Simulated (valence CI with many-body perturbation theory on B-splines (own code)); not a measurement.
**Cm²⁴⁺ in brief**

Level of theory: configuration interaction combined with many-body perturbation theory (CI+MBPT): four valence electrons over a frozen Dirac-Fock core [Xe] 4f14, radial functions for each j: 7 s, 7 p, 8 d, 6 f, 4 g, 1 h, with the one-electron correlation potential Σ1, the two-electron term Σ2, the three-electron term Σ3, Breit, model QED; selected CI, second order for the rest, scaled by the run's own slope (own B-spline code, finite nucleus).

No measured levels were compared; by estimate terms of the open shell hold to 2 to 4 % of their energy, and close levels can change places. Only levels of the ground parity were solved; by the run's estimate the other parity begins above the list, which can be wrong where configurations are misplaced.

Levels are named by their leading jj configuration (3d3/2^4 stands for four electrons in 3d with j = 3/2), which in mixed levels can hold well under half, so a name can repeat and another be missing.

Rates and lifetimes use the calculated energies. Strong lines usually hold to 10 to 20 %, long lifetimes can be off by a factor of two.

What is the ground level?

(5d3/2^4) J=0, composition 59 % 5d4 3P + 28 % 5d4 5D + 13 % 5d4 1S.

What is the ionisation energy?

658.9 eV; NIST lists 657 ± 4 eV (theoretical).

How well does LS coupling describe the low levels?

Among the lowest 20 levels the leading LS term, summed over configurations, holds 48 % on average. For single configurations the figures are 48 % in LS and 95 % in jj coupling. Terms mix most in the J = 4 level at 14.949 eV, where the leading one holds 28 %.

The run behind this needed 81 s (wall time) on one thread of Arm Neoverse V1. The host was shared with other jobs.
